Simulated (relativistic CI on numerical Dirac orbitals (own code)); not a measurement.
**Cf58+: q coefficients and field-shift factors**

These numbers are calculated, not measured: Dirac-Coulomb-Breit CI, KLI orbitals optimised for each configuration, derivatives by finite differences, unscaled Slater integrals, QED left out (own radial code, finite nucleus).

CI space (outside the closed core [Ar] 3d10 4s2): 4p6 4d4, 4p6 4d3 4f, 4p5 4d5, 4p6 4d2 4f2, 4p6 4d2 5s2. Levels of other configurations are missing.

With x = (α/α₀)² − 1 an excitation energy changes as ω = ω₀ + qx; K = 2q/ω₀ is the relative enhancement. Terms are leading LS components, so labels can repeat. The field-shift factor is F = δν/δ⟨r²⟩ for the transition from the lowest level.

Lowest level 4p6 4d4 3P_0.

| Level | ω₀ (cm⁻¹) | q (cm⁻¹) | F (GHz/fm²) |
| --- | --- | --- | --- |
| 4p6 4d4 5D_1 | 602688 | 673500 | 72.1 |
| 4p6 4d4 3F_4 | 666959 | 669800 | 73.6 |
| 4p6 4d4 5D_2 | 683351 | 678800 | 74.8 |
| 4p6 4d4 3F_3 | 698237 | 676300 | 75 |
| 4p6 4d4 5D_2 | 1246322 | 1.341e+06 | 145 |
| 4p6 4d4 5D_0 | 1248526 | 1.347e+06 | 146 |
| 4p6 4d4 3H_4 | 1267940 | 1.345e+06 | 146 |
| 4p6 4d4 5D_3 | 1275270 | 1.347e+06 | 146 |
| 4p6 4d4 3H_5 | 1296716 | 1.341e+06 | 146 |
| 4p6 4d4 1I_6 | 1315031 | 1.339e+06 | 147 |
| 4p6 4d4 3D_1 | 1319776 | 1.35e+06 | 148 |
| 4p6 4d4 3F_3 | 1332147 | 1.341e+06 | 147 |
| 4p6 4d4 3G_4 | 1341322 | 1.344e+06 | 148 |
| 4p6 4d4 3F_2 | 1346919 | 1.346e+06 | 148 |
| 4p6 4d4 3F_2 | 1404529 | 1.348e+06 | 150 |
| 4p6 4d4 3F_4 | 1432264 | 1.348e+06 | 151 |
| 4p6 4d4 1D_2 | 1495951 | 1.357e+06 | 153 |
| 4p6 4d4 1S_0 | 1578638 | 1.367e+06 | 156 |
| 4p6 4d4 5D_4 | 1912948 | 2.018e+06 | 219 |
| 4p6 4d4 3F_3 | 1916769 | 2.017e+06 | 219 |
| 4p6 4d4 3D_1 | 1940432 | 2.017e+06 | 220 |
| 4p6 4d4 3G_5 | 1954580 | 2.018e+06 | 220 |
| 4p6 4d4 3H_6 | 1959534 | 2.015e+06 | 220 |

At this charge energies of transitions that change n are usually good to better than 1 %, and those within a shell (Δn = 0) to a few per cent.

Problem. Which transition from the lowest level has the largest |K|?

Solution. 4p6 4d4 5D_1 at 602688 cm⁻¹, K = 2.24.
